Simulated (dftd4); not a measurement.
C₂H₁₀BN, charge -1, doublet, at the geometry of the source list (a state made from the parent by changing its charge; the spin is typed, not shown lowest); D4 for revpbe in dftd4.

dftd4 was given this input:
```
$ dftd4 mol.xyz --func revpbe --charge -1 --json dftd4.json --noedisp

# file mol.xyz
14

B      1.25460000     0.28220000     0.81690000
H      1.84900000    -0.72330000     1.06550000
H      1.76290000     0.91750000    -0.05490000
H      1.03460000     0.93010000     1.79660000
C     -0.10710000    -1.14110000    -0.83750000
N     -0.21740000    -0.18940000     0.25800000
C     -1.03850000     0.95350000    -0.11320000
H     -1.08970000    -1.47870000    -1.18160000
H      0.41760000    -0.66330000    -1.66360000
H      0.47850000    -1.99910000    -0.51580000
H     -0.63880000    -0.65320000     1.05850000
H     -2.04080000     0.64840000    -0.42920000
H     -0.55050000     1.48220000    -0.93080000
H     -1.11440000     1.63410000     0.73130000
```

Output, abridged:

```
                    ____  _____ _____     ____  _  _
      -------------|  _ \|  ___|_   _|---|  _ \| || |------------
     |             | | | | |_    | | ___ | | | | || |_           |
     |             | |_| |  _|   | ||___|| |_| |__   _|          |
     |             |____/|_|     |_|     |____/   |_|            |
     |             ===================================           |
     |            E. Caldeweyher, S. Ehlert & S. Grimme          |
     |          Mulliken Center for Theoretical Chemistry        |
     |                    University of Bonn                     |
      -----------------------------------------------------------

Rational (Becke-Johnson) damping: revpbe-D4-ATM
---------------------
  s6         1.0000
  s8         1.7468
  s9         1.0000
  a1         0.5363
  a2         3.0726
 alp        16.0000
--------------------

Dispersion energy:      -3.8457137705336E-02 Eh

[Info] JSON dump of results written to 'dftd4.json'
```
